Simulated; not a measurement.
Results of a calculation; reference values are marked as such.
Exchange energies: the exact (Fock) value of the Kohn-Sham orbitals and density-functional approximations, as 100 (|E| - |E exact|)/|E exact|, negative where the magnitude is too small. Species: Zr4+ [Kr]; Rb+ [Kr]. Level of theory: non-relativistic Kohn-Sham, r2SCAN, spin-polarised, spherical densities, point nucleus; meta-GGA in the generalised Kohn-Sham scheme (a radial shooting solver on a logarithmic mesh with Libxc functionals). Every spin shell is full or empty, so the densities are truly spherical. Functionals are evaluated on that one density, not self-consistently.

functional           Zr4+       Rb+
exact (hartree)  -109.473  -97.7577
LDA                 -5.40     -5.50
PBEsol              -2.51     -2.53
RPBE                -0.23     -0.19
PW91                -0.05     -0.01
OPTX                +0.94     +0.88
SOGGA               -2.52     -2.55
B86b                -0.01     +0.03
G96                 +0.29     +0.30
r2SCAN              -0.06     -0.03
MS2                 -0.50     -0.45
Tao-Mo              -0.75     -0.70
TASK                -2.36     -2.40

Run times: two timed runs behind this needed 0.18 s of wall time each, on one thread (processor not recorded).
